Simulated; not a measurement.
Species: Cu I. Configuration: [Ar] 3d10 4p1 (not the ground configuration).

Method: non-relativistic Kohn-Sham, PBE, spin-unpolarised, spherical densities, point nucleus; computed with a radial shooting solver on a logarithmic mesh with Libxc functionals.

Energy parts (eV):
part                       energy
total                  -44630.628
kinetic                 44598.315
electron-nucleus      -106783.175
Hartree                 19373.811
exchange-correlation    -1819.579

Orbitals (lengths in bohr, moments of r in powers of bohr; r(max) is where P^2 peaks; r(90%) holds 90 % of the orbital's charge):
| orbital | occ. | eigenvalue (eV) | r(90%) | r(max) |
|---|---|---|---|---|
| 1s | 2 | -8748.554 | 0.0942 | 0.03488 |
| 2s | 2 | -1041.795 | 0.369 | 0.1998 |
| 2p | 6 | -913.5670 | 0.339 | 0.1595 |
| 3s | 2 | -113.0379 | 1.09 | 0.6220 |
| 3p | 6 | -73.2063 | 1.17 | 0.6234 |
| 3d | 10 | -7.2863 | 1.85 | 0.6019 |
| 4p | 1 | -1.6996 | 7.40 | 3.378 |

The highest occupied level is 4p at -1.700 eV. The electron density at the nucleus is 1.664e+04 e/bohr^3.

The calculation behind this took 0.1 s on one thread (processor not recorded).
